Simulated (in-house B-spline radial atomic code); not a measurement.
Spin-orbit splittings of orbital energies (j = l + 1/2 less j = l - 1/2) and ratios of mean radii (lower j over upper j) along the 45-electron series, configuration [Kr] 4d9. Computed with an all-electron radial atomic-structure program (B-spline basis): Dirac-Hartree-Fock, average of the configuration, finite nuclei.

```tsv
ion	Z	splitting of 3d (eV)	radius ratio of 3d	splitting of 3p (eV)	radius ratio of 3p	splitting of 4d (eV)	radius ratio of 4d
Fr42+	87	140.32	0.96683	679.59	0.90071	41.796	0.97856
Ra43+	88	148.17	0.96603	720.81	0.89805	44.431	0.97807
Ac44+	89	156.35	0.96522	764.19	0.89533	47.189	0.97758
Th45+	90	164.87	0.96441	809.8	0.89255	50.075	0.97708
Pa46+	91	173.75	0.96358	857.8	0.88971	53.091	0.97658
U47+	92	182.99	0.96274	908.24	0.88681	56.242	0.97606
Np48+	93	?	?	?	?	?	?
Pu49+	94	202.59	0.96103	1017.12	0.8808	62.966	0.97501
Am50+	95	?	?	?	?	?	?
Cm51+	96	223.76	0.95927	1137.53	0.87451	70.282	0.97393
Bk52+	97	?	?	?	?	?	?
Cf53+	98	246.6	0.95747	1270.59	0.86793	78.224	0.97282
```

Fill in the row of Np48+.

splitting of 3d (eV): 192.59; radius ratio of 3d: 0.96189; splitting of 3p (eV): 961.35; radius ratio of 3p: 0.88383; splitting of 4d (eV): 59.532; radius ratio of 4d: 0.97554.

Fill in the row of Am50+.

splitting of 3d (eV): 212.97; radius ratio of 3d: 0.96015; splitting of 3p (eV): 1075.8; radius ratio of 3p: 0.8777; splitting of 4d (eV): 66.548; radius ratio of 4d: 0.97448.

Fill in the row of Bk52+.

splitting of 3d (eV): 234.97; radius ratio of 3d: 0.95838; splitting of 3p (eV): 1202.4; radius ratio of 3p: 0.87126; splitting of 4d (eV): 74.172; radius ratio of 4d: 0.97338.

With what power of Z does the column «splitting of 4d (eV)» change over this range?

A fit of the logarithm of its size against log Z from Z = 87 to 98 has slope 5.26. An unscreened hydrogenic electron would give 4 at low Z; screening and relativity both raise the apparent power.

Run times: 12 timed runs behind this needed 0.44 to 1.1 s of wall time each (median 0.7 s), on one thread (processor not recorded).
